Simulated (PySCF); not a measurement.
Deuteron quadrupole couplings in `[SiH3]C[SiH2]c1ccccc1`

C7H12Si2.
Structure used (GFN2-xTB), in Å, numbered top down from 1:
```xyz
21
C7H12Si2 angstrom
Si     3.0941    0.9902    0.1805
C      2.3509   -0.7360    0.4562
Si     0.9530   -1.2569   -0.7201
C     -0.6916   -0.4406   -0.2777
C     -0.8187    0.5232    0.7170
C     -2.0426    1.1028    1.0024
C     -3.1714    0.7233    0.2971
C     -3.0674   -0.2399   -0.6930
C     -1.8399   -0.8101   -0.9737
H      2.0609    2.0273    0.2214
H      4.0742    1.2675    1.2372
H      3.7651    1.0255   -1.1201
H      2.0044   -0.8213    1.4863
H      3.1561   -1.4639    0.3539
H      0.7640   -2.7159   -0.6423
H      1.3003   -0.9078   -2.1060
H      0.0532    0.8284    1.2779
H     -2.1162    1.8524    1.7777
H     -4.1285    1.1739    0.5174
H     -3.9455   -0.5451   -1.2443
H     -1.7633   -1.5601   -1.7483
```

Level: PBE0/pcSseg-1 (PySCF, non-relativistic); Q(2H) = 0.00286 b; rigid geometry, the same for H and D, with no vibrational averaging.

**Question.** Rank these positions by the coupling χzz of a deuteron there, largest first.
A. H12 (Si–H hydrogen)
B. H14 (methylene hydrogen)
C. H15 (Si–H hydrogen)
D. H19 (aromatic hydrogen)

**Answer.** D (219 kHz), B (215 kHz), A (109 kHz), C (105 kHz).

**Question.** Give the electric field gradient Vzz (the principal value of largest size), its asymmetry and the 2H coupling at each hydrogen.

**Answer.** 
```csv
atom,bonded to,bond length (Å),Vzz (au),η,χzz (kHz)
H10,Si1,1.465,0.1614,0.02,108
H11,Si1,1.468,0.1600,0.01,108
H12,Si1,1.464,0.1628,0.01,109
H13,C2,1.090,0.3203,0.01,215
H14,C2,1.090,0.3203,0.00,215
H15,Si3,1.473,0.1557,0.02,105
H16,Si3,1.471,0.1574,0.02,106
H17,C5,1.081,0.3254,0.07,219
H18,C6,1.081,0.3256,0.06,219
H19,C7,1.080,0.3265,0.06,219
H20,C8,1.081,0.3258,0.06,219
H21,C9,1.081,0.3241,0.08,218
```

**Question.** Average by the element that carries the hydrogen.

**Answer.** on Si: 107 kHz over 5 positions, mean bond length 1.468 Å; on C: 218 kHz over 7 positions, mean bond length 1.083 Å.

The structure is a single GFN2-xTB conformer in the gas phase; no vibrational or solvent corrections. GFN2-xTB bond lengths can be off by several hundredths of an ångström, more for odd bonds, and the gradients follow them. The basis is small and wasn't made for field gradients, so the couplings can be 20 % off.

The PBE0/pcSseg-1 NMR shielding run behind this (21 atoms in its input) took 51 s on one thread of Intel Xeon Platinum 8488C, with a peak memory of 1.1 GiB. The host was shared with other jobs, which can slow a run.
